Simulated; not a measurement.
Task: Coulomb parameter of the 6d shell of the dubnium ion Db3+ in the model configuration [Rn] 5f14 6d1 7s1, as a second difference U = [E(n + 1) + E(n - 1) - 2 E(n)] / (1)^2 with all orbitals relaxed. "Bare": the charge of the atom changes with n. "Screened": the 7s shell takes up the change at fixed total charge, which measures U(6d,6d) + U(7s,7s) - 2 U(6d,7s). Method: Dirac Kohn-Sham, LDA (Slater exchange, Perdew-Wang correlation), spin-unpolarised, spherical densities, finite nucleus; open shells are shared between the two j in proportion to 2j + 1; Fermi nuclear charge, rms radius 5.96 fm (estimated from 0.836 A^(1/3) + 0.57 fm); computed with a radial shooting solver on a logarithmic mesh with Libxc functionals. Estimate both.

Result: U(bare) = 10.512 eV, U(screened by 7s) = 0.395 eV.

Run times: 5 timed runs behind this took 0.21 to 0.23 s of wall time each (median 0.22 s), on one thread (processor not recorded).
